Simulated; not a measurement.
`CBC[SeH]` + `C=CC` → `C=C(C)[SeH]` + `CBC`  (formal exchange of groups at the Se–C bond)

Gas-phase electronic energies from the program, PBE0-D4/def2-TZVP geometries. CBS: MP2 limit from def2 TZ/QZ plus the TZ coupled-cluster correction, frozen cores. Functionals use def2-TZVPP. For Se outer-core shells are correlated without core-valence functions, which leaves a few kJ/mol of doubt a bond. Scalar relativity is left out up to krypton. One conformer a species, not always the lowest. Close contacts that the SMILES don't draw, and that count in the energies: Se···B 2.35 Å in `CBC[SeH]`.

Problem. Is it downhill or uphill in electronic energy at CCSD(T)/CBS, and by how much? (An estimate is asked.)

Solution. The calculation gave: Uphill: ΔE = +2.9 kcal/mol.

Problem. What do these levels give: PBE-D4, ωB97X-V, PBE, HF/def2-TZVPP, SCS-MP2/def2-QZVPP, HF/CBS(def2)? (Estimate.)

Solution. Computed: PBE-D4 3.4, ωB97X-V 1.5, PBE 3.3, HF/def2-TZVPP -0.7, SCS-MP2/def2-QZVPP 2.2, HF/CBS(def2) -0.8 kcal/mol.

Largest T1 diagnostic among the species: 0.010.

In def2-TZVPP, CCSD(T) changes the Hartree–Fock value by +4.0 kcal/mol (the triples alone add +0.7 kcal/mol) and MP2 changes it by +3.8 kcal/mol.

Wall-clock times of runs on species here (9 to 11 atoms): PBE-D4/def2-TZVPP single point (4 runs), 1.1 to 2.5 s each; PBE0-D4/def2-TZVP vibrational analysis (3 runs), 38 s to 2 min each. They ran on 2 to 4 threads of Arm Neoverse V2 (where recorded). Some hosts were shared with other jobs. The program was a development build.
